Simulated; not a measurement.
Reactions of `[OH][Ti]([OH])([OH])[OH]`.

Isolated molecules relaxed with PBE0-D4/def2-TZVP; ΔE leaves out vibrations. CCSD(T)/CBS is the MP2 limit (def2-TZVPP, def2-QZVPP) plus CCSD(T) − MP2 in def2-TZVPP, frozen cores. This one scheme is used for every species. For Br, Ti outer-core shells are correlated without core-valence functions, which leaves a few kJ/mol of doubt a bond. Scalar relativity is left out up to krypton. One conformer a species, not always the lowest.

Question: Order these by ΔE at CCSD(T)/CBS, lowest first. (An estimate is asked.)
A. `[OH][Ti]([OH])([OH])[OH]` + `CC1=CC(C(F)(F)F)=[O+][Ti-]([OH])([OH])([F])[O]1` → `CC1=CC(C(F)(F)F)=[O+][Ti-]([OH])([OH])([OH])[O]1` + `[OH][Ti]([OH])([OH])[F]`
B. `[OH][Ti]([OH])([OH])[OH]` + `CC1=CC(C(F)(F)F)=[O+][Ti-]([Cl])([Cl])([Cl])[O]1` → `CC1=CC(C(F)(F)F)=[O+][Ti-]([OH])([OH])([OH])[O]1` + `[OH][Ti]([Cl])([Cl])[Cl]`
C. `[OH][Ti]([OH])([OH])[OH]` + `N[SiH](N)F` → `[NH2][Ti]([OH])([OH])[OH]` + `N[SiH](O)F`
D. `[OH][Ti]([OH])([OH])[OH]` + `FC(F)(Cl)Br` → `[OH][Ti]([OH])([OH])[Br]` + `OC(F)(F)Cl`

Answer: D (-20.3 kcal/mol), B (-5.2 kcal/mol), A (-0.9 kcal/mol), C (+2.5 kcal/mol).

Largest T1 diagnostic: 0.024, for `[OH][Ti]([Cl])([Cl])[Cl]`.

Wall times of runs on species here: CCSD(T)/def2-TZVPP single point (12 runs), 3.2 s to 4.7 min each. They ran on 2 to 11 threads of various AMD EPYC, Arm Neoverse and Intel Xeon processors (where recorded), plus one NVIDIA H100 GPU for 4 of the runs. Some shared hosts and GPUs; development build.
